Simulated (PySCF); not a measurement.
This PySCF input asks for the NMR shieldings of `C(CNB(C#C)N)C`, C5H11BN2; the geometry comes from GFN2-xTB.

```python
import basis_set_exchange as bse
import numpy as np
from pyscf import gto, dft
from pyscf.prop import nmr

atoms = """
C    -2.049294    1.431257    2.009304
C    -1.960797    0.638927    1.109669
B    -1.862861   -0.358691   -0.044839
N    -3.031930   -0.709499   -0.745705
N    -0.623412   -0.921926   -0.393022
C     0.660092   -0.628478    0.191767
C     1.559333    0.184402   -0.748607
C     2.885647    0.537891   -0.089096
H    -2.124644    2.123217    2.798509
H    -3.937006   -0.345281   -0.512510
H    -3.047532   -1.360807   -1.509600
H    -0.564367   -1.546760   -1.182796
H     0.487904   -0.057495    1.106883
H     1.173166   -1.562543    0.460768
H     1.744966   -0.390422   -1.660019
H     1.029518    1.096747   -1.030414
H     2.716154    1.123738    0.811243
H     3.507581    1.119386   -0.765572
H     3.427678   -0.364413    0.186574
"""
names = dict.fromkeys(["C", "B", "N", "H"], "pcSseg-1")
basis = {el: gto.basis.parse(bse.get_basis(n, elements=[el], fmt="nwchem")) for el, n in names.items()}
mol = gto.M(atom=atoms, basis=basis, charge=0, verbose=0)
mf = dft.RKS(mol, xc="PBE0")
mf.grids.level = 2
mf.grids.alignment = dft.numint.BLKSIZE   # the property module wants whole blocks of grid points
mf.conv_tol = 1e-9
mf.kernel()

calc = nmr.RKS(mf)   # GIAO
C = mf.mo_coeff
Co = C[:, mf.mo_occ > 0]
resp = mf.gen_response(singlet=True, hermi=2)
def vind(x):   # induced exchange potential for any number of trial vectors
    d = np.einsum("pi,xij,qj->xpq", C, 2 * x.reshape(-1, C.shape[1], Co.shape[1]), Co, optimize=True)
    return np.einsum("xpq,pi,qj->xij", resp(d - d.transpose(0, 2, 1)), C, Co, optimize=True).ravel()
mo1, _ = nmr.rhf.solve_mo1(calc, with_cphf=vind)
sigma = calc.kernel(mo1)
for i, s in enumerate(sigma):   # ppm
    print("%2d %-2s %9.2f" % (i, mol.atom_pure_symbol(i), np.trace(s) / 3))
```

Question: What are the results?

Answer: 
```
 0 C      89.24
 1 C      95.74
 2 B      82.53
 3 N     198.98
 4 N     167.29
 5 C     135.17
 6 C     153.08
 7 C     173.52
 8 H      29.72
 9 H      29.22
10 H      29.69
11 H      29.36
12 H      28.11
13 H      28.76
14 H      30.39
15 H      30.21
16 H      30.84
17 H      30.56
18 H      30.90
```

These numbers come from an equivalent density-fitted implementation of the same equations, which agrees with the script to about 0.01 ppm for H and up to a few tenths of a ppm for heavy atoms, so last digits may differ.

Size and cost of the density-fitted run: 191 basis functions, 56 s wall time on 1 thread of an Arm Neoverse N1, shared host; peak memory 0.85 GiB.
